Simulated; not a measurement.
A structure relaxed at r2SCAN-D4/def2-SVP, charge -2, singlet:

```xyz
29

B     0.774   -0.529   -1.165
B     1.755    1.756    0.334
B     1.252    1.199   -1.280
B     0.141    2.130   -0.269
B     1.602    0.350    1.442
B     0.342    1.599    1.405
B     1.044   -1.076    0.515
B    -0.124   -0.134    1.486
B     2.169    0.102   -0.230
C    -0.871    0.918    0.416
C    -0.366    0.697   -1.074
C    -3.135   -1.008   -0.901
C    -2.152   -2.540    1.059
C    -1.318   -2.896   -1.442
Mo   -1.358   -1.380   -0.256
O    -4.217   -0.721   -1.304
O    -2.627   -3.245    1.884
O    -1.272   -3.821   -2.180
H    -1.880    1.316    0.548
H     0.952   -1.106   -2.216
H     2.564    2.649    0.475
H     1.593    1.692   -2.333
H    -0.342    3.190   -0.590
H     2.326    0.251    2.413
H    -1.058    0.955   -1.879
H     0.031    2.379    2.278
H     1.521   -2.147    0.836
H    -0.660   -0.398    2.539
H     3.317   -0.184   -0.510
```

**Question.** Give its formula, name or SMILES and point group.

**Answer.** [Mo(1,2-C2B9H11)(CO)3]2- (C₅H₁₁B₉MoO₃²⁻). Point group Cs (tolerance 0.1 Å).

**Question.** Summarise the bond lengths by kind (pairs closer than 1.2 times the sum of covalent radii, bridged metal pairs left out).

**Answer.** 18 × B–B 1.76 to 1.80 Å; 6 × B–C 1.68 to 1.72 Å; 5 × C–Mo 1.93 to 2.44 Å; 3 × C–O 1.18 to 1.19 Å; 3 × B–Mo 2.47 to 2.54 Å; 1 × C–C 1.59 Å; 9 × B–H 1.21 to 1.22 Å; 2 × C–H 1.09 Å. The metal has 8 neighbours: B 2.47 Å, B 2.54 Å, B 2.47 Å, C 2.44 Å, C 2.44 Å, C 1.93 Å, C 1.93 Å, C 1.93 Å.

In the def2 sets Mo takes a core potential; there is no spin–orbit coupling. A multiply charged anion in the gas phase is held together partly by the finite basis. The highest occupied level of the charge -2 singlet lies above zero (up to 2.43 eV). The electron is either unbound and held by the finite basis, or the level is raised by self-interaction error. Another isomer (singlet) lies 0.68 eV lower at PBE0-D4/def2-TZVP; other spin states weren't run for this one.

Timing: the r2SCAN-D4/def2-SVP relaxation behind this (29 atoms in its input) took 70 s (wall time) on one NVIDIA H100 GPU, with 2 threads of AMD EPYC 7R13. The command was `dft run in.yaml --threads 2 --pin off --events-out ev --progress --plain --max-ram 22528MiB --backend cuda --devices 0, --max-vram 18GiB`. The host and GPU were shared, so the time is rough. The program was a development build.
